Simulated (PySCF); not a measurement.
Species: C₇H₁₂GaN.
Numbering: `[CH3:1][Ga@@H-:2]([NH3+:3])[c:4]1[cH:5][cH:6][cH:7][cH:8][cH:9]1`

Definitions: NICS(0) = −σiso at the ring centroid; NICS(1) = −σiso and NICS(1)zz = −σzz at ±1 Å along the ring normal z. Level: GIAO PBE0/pcSseg-1 (PySCF, non-relativistic, gas phase) on the PBE0-D3(BJ)/def2-SVP geometry, one conformer. Spin–orbit coupling is left out although an atom past zinc is present.

Ring bond lengths (Å), with Mayer bond orders in brackets: C4–C5 1.405 (1.41), C5–C6 1.396 (1.44), C6–C7 1.394 (1.43), C7–C8 1.394 (1.43), C8–C9 1.396 (1.44), C9–C4 1.405 (1.41).

Task: Give the NICS values of each ring in ppm.

Result: 
```csv
ring,type,NICS(0),"NICS(1), two faces","NICS(1)zz, two faces",rms pucker (Å),"centre to ring atoms, mean (Å)"
C4–C5–C6–C7–C8–C9,6-membered carbocycle; formal bonds all aromatic,-7.6,-11.3 / -11.2,-28.2 / -28.7,0.00,1.40
```

Task: What can be read from them?

Result: 
- C4–C5–C6–C7–C8–C9: mean NICS(1)zz -28.5 ppm, shielded, aromatic by this magnetic criterion (flat ring, no four-coordinate atom).

Task: What does the geometric index give? HOMA = 1 − mean of α(R − Ropt)² over the ring bonds, with Krygowski's 1993 parameters (CC: Ropt 1.388 Å, α 257.7 Å⁻²).

Result: 
- C4–C5–C6–C7–C8–C9: HOMA 0.97 = 1 − EN − GEO, with mean bond length 1.398 Å, EN = α(Ropt − mean)² = 0.028 and GEO = α × variance = 0.006. The geometric and the magnetic index point the same way.

Task: At the second NICS(1) probe listed for ring C4–C5–C6–C7–C8–C9, 1 Å off the ring, how large is the induced field along the normal in 14.1 T applied along it?

Result: NICSzz × B0 = -28.7 ppm × 14.1 T = -405 μT, against the applied field.

Task: Give the inner angles of the rings and the Hirshfeld charges of the ring atoms.

Result: 
- C4–C5–C6–C7–C8–C9: C4 117.0° (-0.137 e), C5 121.8° (-0.063 e), C6 120.0° (-0.058 e), C7 119.5° (-0.056 e), C8 120.0° (-0.058 e), C9 121.8° (-0.064 e); sum 720.0° against 720° for a flat convex ring.

Task: How shielded are the nuclei of the rings and their hydrogens (means over atoms taken as equivalent)?

Result: 
```tsv
atoms	environment	σ isotropic (ppm)
C4	substituted aromatic carbon	29.1
C5 (×2)	aromatic CH carbon	42.1
C6 (×2)	aromatic CH carbon	51.4
C7	aromatic CH carbon	51.1
H on C5 (×2)	aromatic hydrogen	23.48
H on C6 (×2)	aromatic hydrogen	23.88
H on C7	aromatic hydrogen	23.90
```

Task: How do the values depend on the level or the medium?

Result: 
| level | NICS(0), C4–C5–C6–C7–C8–C9 | mean NICS(1)zz, C4–C5–C6–C7–C8–C9 |
| --- | --- | --- |
| PBE0/pcSseg-1, gas | -7.6 | -28.5 |
| wB97X-D/pcSseg-1, gas | -7.6 | -28.6 |
| PBE0/pcSseg-1, IEF-PCM methanol | -7.4 | -28.5 |
| PBE0/pcSseg-1, IEF-PCM tetrahydrofuran | -7.5 | -28.5 |

The geometry is the same throughout; the continuum's cavity takes Bondi-type radii × 1.2.

Shape of the structure used: `[CH3:1][Ga@@H-:2]([NH3+:3])[c:4]1[cH:5][cH:6][cH:7][cH:8][cH:9]1`: C1–Ga2–C4–C5 -11°.

Wall time of the runs with 21 atoms in the input: PBE0/pcSseg-1 NMR shielding (3 runs), 49 to 56 s each; wB97X-D/pcSseg-1 NMR shielding, 64 s. They ran on one thread of Arm Neoverse V2. Each time covers all that its run computed. The hosts were shared with other jobs, which can slow a run.
